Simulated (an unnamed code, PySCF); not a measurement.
Al(Cl)3(OH2) (AlCl3H2O), SMILES O.[Al]([Cl])([Cl])[Cl] (of its parts, which are bonded in the computed structure), neutral, multiplicity 1. Atoms are numbered in the order given.

```xyz
7

Al     0.0490     0.0897    -0.0584
Cl     1.5258     0.9425    -1.2921
Cl     0.5904    -0.3701     1.9466
Cl    -1.3992    -1.1637    -0.9838
O     -1.1970     1.5418     0.3943
H     -2.0955     1.3274     0.0866
H     -1.2320     1.6719     1.3586
```

Geometry optimised at B3LYP-D3(BJ)/def2-SVP. The structure was generated by enumeration; whether it is a known compound was not checked.

Two levels are set side by side: PBE-D3(BJ)/def2-SVP (unnamed code) and B3LYP-D3(BJ)/def2-SVP (unnamed code). Each level has its own optimised geometry; the coordinates shown are those of the second. Frequencies come from the Hessian of PySCF at each geometry. Differences are taken from unrounded values.

| quantity | B3LYP-D3(BJ) |
|---|---|
| mean bond length (Å) | 1.712 |
| bond Al1–Cl2 (Å) | 2.105 |
| bond Al1–Cl3 (Å) | 2.127 |
| bond Al1–Cl4 (Å) | 2.127 |
| bond Al1–O5 (Å) | 1.966 |
| bond O5–H6 (Å) | 0.974 |
| bond O5–H7 (Å) | 0.974 |
| highest harmonic wavenumber (cm⁻¹) | 3804 |
| mean harmonic wavenumber (cm⁻¹) | 886 |
| zero-point energy (kcal/mol) | 18.99 |

### Question
What does PBE-D3(BJ) give, and how far is it from B3LYP-D3(BJ)? (Estimate from the structure and the level; the computed values follow.)

### Answer

| quantity | PBE-D3(BJ) | PBE-D3(BJ) minus B3LYP-D3(BJ) |
|---|---|---|
| mean bond length (Å) | 1.722 | 0.010 |
| bond Al1–Cl2 (Å) | 2.110 | 0.005 |
| bond Al1–Cl3 (Å) | 2.136 | 0.009 |
| bond Al1–Cl4 (Å) | 2.136 | 0.009 |
| bond Al1–O5 (Å) | 1.982 | 0.016 |
| bond O5–H6 (Å) | 0.983 | 0.010 |
| bond O5–H7 (Å) | 0.983 | 0.010 |
| highest harmonic wavenumber (cm⁻¹) | 3675 | -129 |
| mean harmonic wavenumber (cm⁻¹) | 863 | -22 |
| zero-point energy (kcal/mol) | 18.52 | -0.48 |

Exact exchange shortens and stiffens bonds; PBE has none. Differences between two approximate levels are no errors against the true value.
